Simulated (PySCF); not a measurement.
**Electron correlation in At (astatine, neutral)**

[Xe] 4f14 5d10 6s2 6p5, 2P determinant. All numbers are calculated (PySCF 2.14, a scalar-relativistic core potential, in aug-cc-pVTZ-PP with one added diffuse shell each of d, f type with ECP60MDF (6s5p5d3f, 67 functions)). Frozen: 5s2 5p6 5d10; 7 electrons correlated.

MP2 pair energies summed by pair of shells (mhartree):

```json
{"pair": "6p-6p", "energy": "-63.27", "share (%)": "62.5"}
{"pair": "6s-6p", "energy": "-32.48", "share (%)": "32.1"}
{"pair": "6s-6s", "energy": "-5.54", "share (%)": "5.5"}
```

Total MP2 correlation energy: -101.29 mhartree.

Same-spin part -23.07 and opposite-spin part -78.22 mhartree; SCS-MP2 scales them by 1/3 and 6/5 to -101.55 mhartree.
